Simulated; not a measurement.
```yaml
crystal:
  periodic: [false, false, false]
  atoms:
    - {symbol: C, position_ang: [0.137671, -2.586436, -0.242495]}
    - {symbol: C, position_ang: [-0.209453, -1.110204, -0.320353]}
    - {symbol: C, position_ang: [-0.614932, -0.556900, 1.041491]}
    - {symbol: C, position_ang: [-0.938870, 0.929054, 0.984773]}
    - {symbol: C, position_ang: [0.217277, 1.730964, 0.411467]}
    - {symbol: O, position_ang: [-0.063848, 3.117327, 0.374486]}
    - {symbol: C, position_ang: [0.620300, 1.193568, -0.951323]}
    - {symbol: C, position_ang: [0.943136, -0.292572, -0.893238]}
    - {symbol: H, position_ang: [0.402665, -2.986143, -1.224828]}
    - {symbol: H, position_ang: [-0.699725, -3.173158, 0.144147]}
    - {symbol: H, position_ang: [0.991563, -2.748308, 0.423002]}
    - {symbol: H, position_ang: [-1.068871, -0.992473, -0.996372]}
    - {symbol: H, position_ang: [0.209696, -0.722608, 1.747709]}
    - {symbol: H, position_ang: [-1.470746, -1.115627, 1.433269]}
    - {symbol: H, position_ang: [-1.190385, 1.315603, 1.976079]}
    - {symbol: H, position_ang: [-1.820828, 1.087111, 0.347896]}
    - {symbol: H, position_ang: [1.074642, 1.641847, 1.089746]}
    - {symbol: H, position_ang: [-0.814476, 3.251014, -0.211771]}
    - {symbol: H, position_ang: [1.471110, 1.767129, -1.328840]}
    - {symbol: H, position_ang: [-0.211633, 1.360120, -1.650317]}
    - {symbol: H, position_ang: [1.830335, -0.447665, -0.264717]}
    - {symbol: H, position_ang: [1.205369, -0.661624, -1.889790]}
basis:
  gaussian: {orbitals: def2-SVP}
hamiltonian: {xc: {name: B3LYP-D3}}
```

```sh
$ dft run in.yaml --threads 2 --pin off --events-out ev --progress --plain --max-ram 22528MiB --backend cpu
```

Output, abridged:

```
Error: YAML parse error: error: line 28 column 19: hamiltonian.xc: no functional is named "B3LYP-D3"; the names, which are not case-sensitive, are SVWN5, SPW92, PBE, PBE0, PBEsol, revPBE, revPBE0, RPBE, rPW86-PBE, HSE06, wPBEh, LC-wPBE, HISS, HF, BLYP, B3LYP, B3LYP5, BHLYP, CAM-B3LYP, r2SCAN, r2SCANh, r2SCAN0, r2SCAN50, B97, wB97, wB97X, wB97X-V, B97M-V, wB97M-V, B2PLYP, B2GP-PLYP, PBE0-DH, PBE-QIDH
26 | basis:
27 |   gaussian: {orbitals: def2-SVP}
28 | hamiltonian: {xc: {name: B3LYP-D3}}
```

(1) Something in this input is off. What?

Answers

(1) The method's name isn't one that the program takes here. The program refused the input.

HSE06 is defined as in plane-wave codes.
